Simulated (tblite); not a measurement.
Level: GFN2-xTB in tblite, geometry and Hessian alike; calculated harmonic values, unscaled, isolated species. Against measured fundamentals such values can be off by several per cent, at times by over 20. Modes of hydrogen on phosphorus and silicon can be 10 to 20 % off. One conformer each. Thermal functions are those of the rigid rotor and harmonic oscillator, without mixing of conformers.

Task: Order these by their ideal-gas entropy at 298.15 K and 1 bar, highest first (cal/(mol K)).
A. `O=C([SiH3])CSC[SiH3]`
B. `CC[C@@](F)(C#N)[SiH2]F`
C. `[Si@H]1(OC=O)[SiH2][SiH2][SiH2]C1`
D. `[SiH3]C/C=N/[SiH2]P`
E. `O=S(=O)(O)C1=CN=CN1[SiH3]`
F. `N#CC[C@H](CCl)[SiH2]CCl`

Result: F (111.8), C (110.3), A (108.7), D (104.6), E (101.7), B (98.6).

| SMILES | atoms | mass (u) | symmetry number | modes under 300 cm⁻¹ | ZPE (kcal/mol) | S translation (cal/(mol K)) | S rotation | S vibration | S | Cp |
| --- | --- | --- | --- | --- | --- | --- | --- | --- | --- | --- |
| N#CC[C@H](CCl)[SiH2]CCl | 18 | 180.99 | 1 | 9 | 79.4 | 41.5 | 31.4 | 38.9 | 111.8 | 42.9 |
| O=CO[Si@@H]1C[SiH2][SiH2][SiH2]1 | 18 | 177.98 | 1 | 8 | 67.5 | 41.5 | 30.1 | 38.6 | 110.3 | 50.0 |
| O=C([SiH3])CSC[SiH3] | 17 | 150.00 | 1 | 9 | 70.1 | 41.0 | 29.9 | 37.8 | 108.7 | 43.0 |
| [SiH3]C/C=N/[SiH2]P | 16 | 135.01 | 1 | 8 | 66.0 | 40.6 | 29.7 | 34.3 | 104.6 | 40.0 |
| O=S(=O)(O)c1cncn1[SiH3] | 16 | 177.99 | 1 | 6 | 60.9 | 41.5 | 30.0 | 30.2 | 101.7 | 41.7 |
| CC[C@@](F)(C#N)[SiH2]F | 15 | 135.03 | 1 | 8 | 64.1 | 40.6 | 29.0 | 29.0 | 98.6 | 37.3 |

Entropies and Cp are for 298.15 K and 1 bar.

Cost: 6 timed runs behind this (GFN2-xTB harmonic vibrations; inputs of 15 to 18 atoms) needed 0.5 to 1.7 s of wall time each (median 0.91 s), on one thread of Arm Neoverse N1 or Arm Neoverse V1. The hosts were shared with other jobs.
